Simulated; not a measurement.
The numbers below are computed, except where a source is named.
Q: The tennessine ion Ts10+ is in [Rn] 5f14 6d7. Level of theory: scalar-relativistic Kohn-Sham, PBE, spin-polarised, spherical densities, finite nucleus; Fermi nuclear charge, rms radius of each element as measured or else 0.836 A^(1/3) + 0.57 fm (a radial shooting solver on a logarithmic mesh with Libxc functionals). Open shells are filled with parallel spins first. One electron is removed from 5f, 6p, 6d, 6s in turn, with full relaxation. Which removal costs least, and what does each cost?

A: 6d 167.57 eV; 6p 246.91 eV; 5f 293.73 eV; 6s 354.78 eV. The 6d electron leaves first.

Time and hardware: 5 timed runs behind this took 0.47 to 0.48 s of wall time each (median 0.47 s), on one thread (processor not recorded).
